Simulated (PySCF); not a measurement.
FH6NOSi2, SMILES O[SiH2]N[SiH2]F. Atoms are numbered in the order given.

```xyz
11

O     -2.1435     1.1708    -0.5459
Si    -1.5434    -0.0552     0.4090
N     -0.1041    -0.8065    -0.2380
Si     1.5389    -0.5526     0.2216
F      2.1745     0.7574    -0.5192
H     -1.5551     1.9147    -0.7240
H     -1.1431     0.4318     1.7582
H     -2.6497    -1.0390     0.4668
H     -0.2382    -1.3379    -1.0980
H      1.5996    -0.2815     1.6767
H      2.3561    -1.7158    -0.2030
```

The structure is a stationary point at B3LYP-D3(BJ)/def2-SVP. The structure was generated by enumeration, and PubChem lists no compound with its InChIKey, so it may never have been made. The values are those of a single conformer.

All values below come from ωB97X/def2-TZVP (PySCF).

ESP charges are fitted to the potential on shells at 1.4 to 2.0 van der Waals radii. Atomic charges (e):

```
atom  Löwdin  ESP fit    IAO    Mulliken  meta-Löwdin
----  ------  -------  -----  ----------  -----------
O1     -0.14    -0.69  -0.81       -0.54        -0.76
Si2     0.10     0.72   1.14        0.49         0.98
N3     -0.21    -0.85  -0.97  (withheld)        -0.82
Si4     0.11     0.61   1.21  (withheld)         1.04
F5     -0.04    -0.28  -0.56       -0.34        -0.53
H6      0.18     0.45   0.37        0.33         0.35
H7     -0.04    -0.12  -0.18       -0.06        -0.14
H8     -0.04    -0.09  -0.16       -0.05        -0.12
H9      0.18     0.42   0.28  (withheld)         0.24
H10    -0.04    -0.07  -0.16  (withheld)        -0.12
H11    -0.05    -0.09  -0.16  (withheld)        -0.12
```

What belongs in the gaps? (The exact figures need the calculation; the answer reports its results.)


- N3, Mulliken: -0.55
- Si4, Mulliken: 0.57
- H9, Mulliken: 0.24
- H10, Mulliken: -0.04
- H11, Mulliken: -0.05

Computed Mayer and Wiberg (Löwdin basis) orders of the bonds:
```
bond     Mayer  Wiberg
-------  -----  ------
O1–Si2    1.18    1.68
Si2–N3    1.06    1.38
N3–Si4    1.14    1.46
Si4–F5    1.06    1.68
O1–H6     0.88    1.02
Si2–H7    0.95    0.92
Si2–H8    0.96    0.93
N3–H9     0.90    0.88
Si4–H10   0.96    0.94
Si4–H11   0.96    0.94
```
